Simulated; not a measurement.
Results of a calculation; reference values are marked as such.
Excited configurations of Rn: one electron is placed in a higher orbital outside [Hg] 6p5. The ground configuration is [Rn]. Level of theory: Dirac Kohn-Sham, LDA (Slater exchange, Perdew-Wang correlation), spin-unpolarised, spherical densities, point nucleus; open shells fill j = l - 1/2 first (a radial shooting solver on a logarithmic mesh with Libxc functionals). Excitation = E - E(ground); binding = E(ion) - E, where the ion is the core of charge +1; n* = 1/sqrt(2 binding) in atomic units, and the quantum defect is n - n*.

outer orbital  excitation (eV)  binding (eV)  quantum defect  eigenvalue (eV)
5f5/2                    9.954         0.917           1.147           -0.437
6d3/2                    8.701         2.170           3.496           -0.668
6f5/2                   10.234         0.637           1.378           -0.369
7s1/2                    6.860         4.010           5.158           -2.241
7p1/2                    8.299         2.572           4.700           -1.339
7d3/2                    9.614         1.256           3.709           -0.675
7f5/2                   10.408         0.463           1.579           -0.290

The Delta-SCF ionisation energy is 10.871 eV (NIST Atomic Spectra Database: 10.749 eV, measured). Self-interaction in the functional shifts the binding energies and quantum defects, so they are the method's values and not measured ones. Spin polarisation and multiplet splitting are left out, so open shells lie too high by an amount that depends on their filling.

Beside tabulated values, note that spin-unpolarised runs miss the spin-polarisation part of the exchange energy of open shells.

Cost: 9 timed runs behind this took 0.25 to 0.32 s of wall time each (median 0.3 s), on one thread (processor not recorded).
